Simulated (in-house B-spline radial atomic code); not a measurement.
**BHandHLYP excitations of Rn**

Method: BHandHLYP. Computed with an all-electron radial atomic-structure program (B-spline basis): linear response of the closed shell [Xe] 4f14 5d10 6s2 6p6 with the functional's adiabatic kernel; scalar-relativistic (spin-free one-electron X2C), finite nucleus, no spin-orbit coupling, no double excitations, S, P, D and F terms only; shells from n = 4 respond. Only terms of natural parity with L up to 3 were computed.

Spin-orbit coupling is strong here, so these LS terms don't match observed levels.

Command:
```bash
python run_td.py task.json out
```
Settings (radii: box in bohr, nucleus in fm):
```
Z                        86
electrons                86
configuration            [Xe] 4f14 5d10 6s2 6p6
hamiltonian              x2c
method                   bhandhlyp
box_radius               75
rms_radius               5.6915
intervals                76
```

Run time, properties included: 12 s on 1 thread of Arm Neoverse N1 (shared host).

The lowest states, in the order of their Tamm-Dancoff energies; the method's threshold (minus the highest occupied level) is 9.976 eV. Labels give the largest channel, * marks a mixed state, and oscillator strengths are full-response dipole values. Semilocal kernels can invert the small singlet-triplet splittings of Rydberg terms. Energies in eV:

```csv
state,full response,Tamm-Dancoff,oscillator strength
6p → 7s 3P,7.520,7.530,-
6p → 7s 1P,7.740,7.749,0.433
6p → 7p 3S,?,?,-
6p → 7p 3D,8.912,8.917,-
6p → 7p 1D,8.929,8.931,-
6p → 7p 1S,9.098,9.118,-
6p → 6d 3P,9.198,9.210,-
6p → 6d 3F,9.245,9.264,-
6p → 8s 3P,9.347,9.347,-
6p → 6d 1F,?,?,-
6p → 8s 1P,9.355,9.356,0.00271
6p → 6d 1P,9.482,9.492,0.249
6p → 8p 3S,9.567,9.568,-
6p → 8p 3D,9.582,9.583,-
6p → 8p 1D,9.587,9.587,-
```

(1) Where does 6p → 7p 3S lie?

(2) Where does 6p → 6d 1F lie?

(3) How large is the singlet-triplet splitting of 6p → 7s (P terms) in Tamm-Dancoff?

(4) What polarisabilities and dispersion coefficient does the method give?

Results:

(1) At 8.830 eV in full response, 8.835 eV in Tamm-Dancoff.

(2) At 9.351 eV in full response, 9.353 eV in Tamm-Dancoff.

(3) 0.218 eV, from the unrounded values.

(4) Dipole 33.55 bohr³, quadrupole 278.8 bohr⁵, C6 410.2 hartree·bohr⁶ for two such species. Recommended dipole value: 35 ± 2 bohr³ (Schwerdtfeger and Nagle, table of static dipole polarizabilities (2023 update)), which includes relativity and correlation.
